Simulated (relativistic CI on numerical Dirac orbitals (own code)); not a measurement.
## Electric-dipole transitions in Mc¹⁰³⁺

These numbers are calculated, not measured: Dirac-Coulomb-Breit CI, orbitals from a KLI potential per configuration, model QED (radiative potential, 1s self-energy scaled to tabulated hydrogen-like ionisation energies up to Z = 110 and extrapolated), unscaled Slater integrals (own radial code, finite nucleus).

Configurations in the expansion (outside the closed core [Ne]): 3s², 3s3p, 3p², 3s3d, 3d², 3p3d, 3p4s, 3s4s, 3d4s, 3s4p, 3s4d, 3s4f, 3s5s, 3s5p, 4s², 3s5d. Levels of other configurations are missing.

```csv
λ vac (Å),Lower,Upper,A (s⁻¹),log gf,S velocity/length
1.4839,3s3p ³P°2 [5],3s4d ³D3 [46],8.11e+14,0.27,0.99
1.4949,3s3p ¹P°1 [6],3s4d ¹D2 [47],7.25e+14,0.08,0.99
1.5309,3p² ¹D2 [7],3s4f ³F°3 [49],5.10e+14,0.10,0.99
1.5398,3s3d ³D1 [9],3s4f ³F°2 [48],1.51e+15,0.43,0.99
1.5464,3s3d ³D2 [10],3s4f ³F°3 [49],1.18e+15,0.47,0.99
1.6434,3s3d ³D3 [13],3s4f ³F°4 [50],1.68e+15,0.79,0.99
1.6481,3s3d ¹D2 [14],3s4f ¹F°3 [51],1.60e+15,0.66,0.99
1.9442,3p3d ³F°4 [25],3d4s ³D3 [60],3.69e+14,0.17,1.01
1.9455,3s3p ³P°2 [5],3s4s ³S1 [36],4.86e+14,-0.08,0.99
3.1379,3p3d ³F°2 [11],3d² ³F2 [23],1.62e+14,0.08,1.01
3.1412,3s3p ³P°1 [3],3s3d ³D2 [10],3.41e+14,0.40,1.01
3.1474,3s3p ³P°0 [2],3s3d ³D1 [9],1.30e+14,-0.24,1.02
3.1553,3p² ³P1 [8],3p3d ³P°1 [21],1.60e+14,-0.14,1.02
3.1588,3p² ¹D2 [7],3p3d ³D°2 [19],1.70e+14,0.11,1.01
3.1616,3p² ³P0 [4],3p3d ³D°1 [12],2.13e+14,-0.02,1.03
3.1618,3s3p ³P°2 [5],3p² ³P2 [17],2.06e+14,0.19,1.00
3.1626,3p3d ³F°3 [16],3d² ¹G4 [31],1.53e+14,0.31,1.06
3.1687,3s3d ³D3 [13],3p3d ³D°3 [27],1.15e+14,0.08,0.99
3.1713,3s3p ³P°0 [2],3p² ³P1 [8],1.15e+14,-0.28,1.00
3.1746,3s3d ¹D2 [14],3p3d ¹P°1 [28],2.10e+14,-0.02,0.97
3.1789,3s² ¹S0 [1],3s3p ¹P°1 [6],2.75e+14,0.10,1.00
3.1850,3s3p ¹P°1 [6],3p² ¹S0 [18],4.05e+14,-0.21,0.99
3.1938,3s3d ³D1 [9],3p3d ³D°2 [19],1.17e+14,-0.05,1.00
3.1974,3p3d ³D°1 [12],3d² ³F2 [23],1.54e+14,0.07,1.04
3.2090,3s3d ³D3 [13],3p3d ³F°4 [25],1.98e+14,0.44,1.00
3.2126,3s3d ³D2 [10],3p3d ³F°3 [20],3.42e+14,0.57,1.02
3.2147,3s3p ¹P°1 [6],3p² ³P2 [17],2.02e+14,0.19,1.00
3.2179,3s3d ¹D2 [14],3p3d ¹D°2 [26],1.59e+14,0.09,0.99
7.8606,3s4s ³S1 [36],3s4p ³P°2 [42],4.76e+13,0.34,1.00
12.461,3s3p ³P°2 [5],3s3d ³D3 [13],3.51e+12,-0.24,1.06
```

Terms are leading LS components. Brackets give the number of a level in order of energy, since labels repeat. The list gives strong lines, with weight on those to low levels. Levels whose partners in the same complex of configurations lie outside the list can be far off, and so can their lines. Rates are taken at the computed energies, electric ones in the length gauge. A velocity-to-length ratio far from 1 marks an uncertain rate.

At this charge energies of transitions that change n are usually good to better than 1 %, and those within a shell (Δn = 0) to a few per cent.

LS names give the leading component of a level, which can be under half, so a name can repeat, a term be missing and a line seem to break the LS rules.

Timing: the calculation behind this took 0.84 s of wall time on one thread (processor not recorded).
